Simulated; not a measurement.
The numbers below are computed, except where a source is named.
Coulomb parameter of the 5f shell of the actinium ion Ac+ in the model configuration [Rn] 5f1 7s1, as a second difference U = [E(n + 0.25) + E(n - 0.25) - 2 E(n)] / (0.25)^2 with all orbitals relaxed. "Bare": the charge of the atom changes with n. "Screened": the 7s shell takes up the change at fixed total charge, which measures U(5f,5f) + U(7s,7s) - 2 U(5f,7s). Level of theory: scalar-relativistic Kohn-Sham, r2SCAN, spin-unpolarised, spherical densities, finite nucleus; meta-GGA in the generalised Kohn-Sham scheme; Fermi nuclear charge, rms radius 5.6697 fm (a radial shooting solver on a logarithmic mesh with Libxc functionals).

case                 configuration  E - E(n) (eV)
start                 [Rn] 5f1 7s1          0.000
bare +0.25         [Rn] 5f1.25 7s1         -0.645
bare -0.25         [Rn] 5f0.75 7s1          1.093
screened +0.25  [Rn] 5f1.25 7s0.75          1.166
screened -0.25  [Rn] 5f0.75 7s1.25         -1.126

U(bare) = 7.170 eV, U(screened by 7s) = 0.643 eV, against the Slater integral F0(5f,5f) = 11.333 eV with frozen orbitals.

Run times: 5 timed runs behind this needed 0.19 to 0.27 s of wall time each (median 0.21 s), on one thread (processor not recorded).
